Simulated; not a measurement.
All-electron atom: Sg in [Rn] 5f14 6d4.5 7s0.5 7p1 (fractional occupations, a model configuration).

All-electron calculation, Dirac Kohn-Sham, PBE, spin-unpolarised, spherical densities, finite nucleus; open shells are shared between the two j in proportion to 2j + 1; Fermi nuclear charge, rms radius 5.97 fm (estimated from 0.836 A^(1/3) + 0.57 fm). Program: a radial shooting solver on a logarithmic mesh with Libxc functionals.

Energy parts (eV):
total: -1108736.54
kinetic: 1495439.32
electron-nucleus: -2989888.68
Hartree: 402822.87
exchange-correlation: -17110.05

Orbitals (lengths in bohr, moments of r in powers of bohr; r(90%) holds 90 % of the orbital's charge):
orbital      occ.  eigenvalue (eV)   <1/r>  r(90%)      <r^2>       <r^4>
1s1/2           2        -165117.4   162.6  0.0205  0.0001705   8.828e-08
2s1/2           2        -32672.51   42.71  0.0718   0.002446  0.00001101
2p1/2           2        -31741.70   42.99  0.0611   0.001613   5.923e-06
2p3/2           4        -23770.98   26.91  0.0775   0.002764  0.00001509
3s1/2           2        -8609.370   15.19   0.175    0.01601   0.0003930
3p1/2           2        -8163.942   15.16   0.167    0.01410   0.0003217
3p3/2           4        -6261.316   10.88   0.197    0.02008   0.0006321
3d3/2           4        -5563.055   10.79   0.175    0.01479   0.0003853
3d5/2           6        -5216.203   10.07   0.183    0.01633   0.0004606
4s1/2           2        -2374.820   6.495   0.362    0.07237    0.007492
4p1/2           2        -2161.659   6.403   0.361    0.07072    0.007322
4p3/2           4        -1631.904   4.944   0.418    0.09543     0.01318
4d3/2           4        -1298.166   4.774   0.417    0.09162     0.01279
4d5/2           6        -1207.864   4.522   0.432    0.09888     0.01483
4f5/2           6        -768.5057   4.298   0.418    0.08676     0.01285
4f7/2           8        -742.5946   4.203   0.426    0.09001     0.01377
5s1/2           2        -576.0358   2.978   0.714     0.2874      0.1150
5p1/2           2        -484.2202   2.871   0.735     0.3018      0.1288
5p3/2           4        -339.8719   2.304   0.854     0.4067      0.2343
5d3/2           4        -205.8641   2.091   0.936     0.4750      0.3349
5d5/2           6        -184.8852   1.987   0.975     0.5155      0.3954
5f5/2           6         -32.5191   1.541    1.32     0.8643       1.393
5f7/2           8         -28.8217   1.497    1.36     0.9166       1.590
6s1/2           2         -91.0307   1.266    1.54      1.314       2.464
6p1/2           2         -61.3106   1.146    1.70      1.574       3.649
6p3/2           4         -36.3333  0.8980    2.09      2.357       8.378
6d3/2         1.8          -5.8214  0.5916    3.45      5.761       64.68
6d5/2         2.7          -4.4073  0.5397    3.82      7.002       99.28
7s1/2         0.5          -7.9470  0.4285    4.35      9.930       154.8
7p1/2    0.333333          -3.1855  0.3232    5.93      17.68       539.8
7p3/2    0.666667          -1.6966  0.2415    7.95      31.24        1715

The highest occupied level is 7p3/2 at -1.697 eV. The electron density at the nucleus is 2.052e+07 e/bohr^3.

The calculation behind this took 0.25 s of wall time on one thread (processor not recorded).
